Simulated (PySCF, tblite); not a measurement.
Isomers of C3H5O3S (doublet state), one GFN2-xTB conformer each. Single-point energies are computed at B3LYP/pcH-1 (PySCF, gas phase, no added dispersion term), electronic only. GFN2-xTB treats the open shell by occupation alone, and not every SCF solution was tested for stability.

Question: Rank them by B3LYP/pcH-1 energy, lowest first (kcal/mol).
A. `[CH3:1][S@@:2](=[O:3])[CH:4][C:5](=[O:6])[OH:7]` (doublet state) with C1–S2–C4–C5 64°, S2–C4–C5–O6 -10°, C4–C5–O7–H 178°
B. `[O:1]=[S:2](=[O:3])([OH:4])[C@@H:5]1[CH:6][CH2:7]1` (doublet state) with O1–S2–O4–H -131°, O1–S2–C5–C6 23°
C. `[O:1]=[S:2](=[O:3])([OH:4])[C:5]1[CH2:6][CH2:7]1` (doublet state) with O1–S2–O4–H 16°, O1–S2–C5–C6 171°
D. `[CH2:1][C:2](=[CH2:3])[S:4](=[O:5])(=[O:6])[OH:7]` (doublet state) with H–C1–C2–C3 1° and 179°, C1–C2–S4–O5 17°, C2–S4–O7–H 117°

Answer: A (0.0), D (32.7), C (58.8), B (60.1).

As drawn, the highest has a three-membered ring, which the lowest lacks. Neighbours under 5.0 kcal/mol apart (O=S(=O)(O)[C]1CC1 and O=S(=O)(O)[C@@H]1[CH]C1) can change places with a better method, another conformer or zero-point energy. GFN2-xTB itself gives, in the same order: 0.0, 6.2, 22.9, 23.0. Both levels put the same isomer lowest; measured from each level's own lowest isomer, the values differ by up to 37.1 kcal/mol (O=S(=O)(O)[C@@H]1[CH]C1: 23.0 against 60.1).

What happens when harmonic zero-point energies from GFN2-xTB frequencies are added?

```tsv
SMILES	ZPE (kcal/mol)	electronic (kcal/mol)	with ZPE (kcal/mol)
C[S@@](=O)[CH]C(=O)O	49.4	0.0	0.0
[CH2]C(=C)S(=O)(=O)O	48.3	32.7	31.5
O=S(=O)(O)[C]1CC1	50.0	58.8	59.4
O=S(=O)(O)[C@@H]1[CH]C1	49.1	60.1	59.7
```

The zero-point energies span 1.7 kcal/mol. The order is unchanged.

Wall-clock times with 12 atoms in the input: PySCF (4 runs), 47 to 57 s each. They ran on one thread of various Arm Neoverse and Intel Xeon processors. The hosts were shared with other jobs.
